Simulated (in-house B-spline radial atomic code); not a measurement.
**Binding energies in Md XCVII (Md96+)**

NIST's tabulated ground configuration is [He] 2s2 2p1; each binding energy is the energy of the ion with one electron taken from that subshell, relaxed, less that of the parent. Computed with a B-spline radial code for spherical atoms: Dirac-Hartree-Fock, average of configuration, Fermi nucleus of rms radius 5.89206 fm. Energies include first-order Breit, QED and recoil terms.

```json
{"subshell": "1s", "X-ray name": "K", "binding energy (eV)": "159766", "-ε (eV)": "160668.7", "relaxation (eV)": "12.1"}
{"subshell": "2s", "X-ray name": "L1", "binding energy (eV)": "40503.7", "-ε (eV)": "40638.5", "relaxation (eV)": "1.0"}
{"subshell": "2p", "X-ray name": "L2,3", "binding energy (eV)": "35775.2", "-ε (eV)": "35844.0", "relaxation (eV)": "0.9"}
```

Relaxation = -ε minus the binding energy without Breit, QED and recoil terms.

(1) What does it cost to remove two 2s electrons?

(2) What does it cost to remove both a 1s and a 2p electron?

(3) What does it cost to remove two 1s electrons?

## Answers

(1) 81544 eV, which is 537 eV more than the two single binding energies together.

(2) 196330 eV, which is 787.3 eV more than the two single binding energies together.

(3) 322200 eV, which is 2670 eV more than the two single binding energies together.

Time and hardware: 8 timed runs behind this took 0.05 to 0.33 s of wall time each (median 0.14 s), on one thread (processor not recorded).
